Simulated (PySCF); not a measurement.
# Effect of structural changes

Computed with quadratic response CAM-B3LYP/aug-cc-pVDZ first hyperpolarisability, Taylor convention, gas phase (PySCF 2.14.0). Geometry: PBE0-D3(BJ)/def2-SVP.

Each molecule in one low-energy conformer.

How does the norm of the vector part βᵢ = ⅓ Σⱼ (βᵢⱼⱼ + βⱼᵢⱼ + βⱼⱼᵢ) of the static first hyperpolarisability change along this series?
- CSC1=C[C@H]2C=C[C@@H]1C=C2 (H replaced by SCH3)
- N#CC1=C[C@H]2C=C[C@@H]1C=C2 (H replaced by CN)
- C#CC1=C[C@H]2C=C[C@@H]1C=C2 (H replaced by ethynyl)
- COC1=C[C@H]2C=C[C@@H]1C=C2 (H replaced by OCH3)


```
                   molecule  static β vector norm (au)  static β HRS (au)  S1 (eV)
 CSC1=C[C@H]2C=C[C@@H]1C=C2                        159                 73     4.62
N#CC1=C[C@H]2C=C[C@@H]1C=C2                         69                 43     4.53
C#CC1=C[C@H]2C=C[C@@H]1C=C2                        219                 89     4.49
 COC1=C[C@H]2C=C[C@@H]1C=C2                        165                 70     4.65
```
The norm of the vector part βᵢ = ⅓ Σⱼ (βᵢⱼⱼ + βⱼᵢⱼ + βⱼⱼᵢ) of the static first hyperpolarisability is lowest for N#CC1=C[C@H]2C=C[C@@H]1C=C2 and highest for C#CC1=C[C@H]2C=C[C@@H]1C=C2.

Cost: 4 timed runs behind this (inputs of 17 to 20 atoms) took 92 s to 1.8 min of wall time each, on one thread of Arm Neoverse V2. The hosts were shared, so the times are rough.
